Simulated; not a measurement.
All-electron atom: Bk3+ in [Rn] 5f8 (the NIST ground configuration). All-electron calculation, scalar-relativistic Kohn-Sham, PBEsol, spin-polarised, spherical densities, finite nucleus; open shells are filled with parallel spins first (spin-orbit coupling, left out, can overturn this in heavy ions); Fermi nuclear charge, rms radius 5.82 fm (estimated from 0.836 A^(1/3) + 0.57 fm). Program: a radial shooting solver on a logarithmic mesh with Libxc functionals.

Radial electron density D(r) = 4 pi r^2 rho(r):

```
   r/bohr * D(r) (the largest magnitude, 193, reaches the edge; | marks zero)
0.0005971 |   *
0.0006951 |    *
0.0008027 |     *
 0.000927 |       *
 0.001071 |        *
 0.001246 |          *
 0.001439 |            *
 0.001662 |              *
 0.001935 |                 *
 0.002235 |                   *
 0.002581 |                      *
 0.002981 |                          *
  0.00347 |                             *
 0.004008 |                                *
 0.004629 |                                   *
 0.005388 |                                     *
 0.006223 |                                       *
 0.007187 |                                        *
   0.0083 |                                        *
 0.009662 |                                       *
  0.01116 |                                     *
  0.01289 |                                    *
    0.015 |                                   *
  0.01733 |                                   *
  0.02001 |                                     *
  0.02311 |                                        *
   0.0269 |                                              *
  0.03107 |                                                  *
  0.03588 |                                                      *
  0.04177 |                                                      *
  0.04824 |                                                   *
  0.05572 |                                               *
  0.06434 |                                           *
  0.07491 |                                           *
  0.08651 |                                               *
  0.09991 |                                                    *
   0.1163 |                                                    *
   0.1343 |                                               *
   0.1551 |                                       *
   0.1792 |                                  *
   0.2086 |                                  *
   0.2409 |                                     *
   0.2782 |                                      *
   0.3238 |                                 *
    0.374 |                         *
   0.4319 |                 *
   0.4988 |             *
   0.5807 |            *
   0.6707 |            *
   0.7745 |          *
   0.9017 |       *
    1.041 |     *
    1.203 |    *
    1.389 |   *
    1.617 |  *
    1.867 | *
    2.157 |*
    2.511 *
    2.899 *
    3.348 *
    3.867 *
    4.502 *
    5.199 *
```

D(r) has 4 maxima, at r = 0.00766, 0.0392, 0.110, 0.267 bohr, and minima at 0.0159, 0.0691, 0.193 bohr, inside which lie 1.82, 10.76, 30.17 electrons.

Cost: the calculation behind this needed 0.35 s of wall time on one thread (processor not recorded).
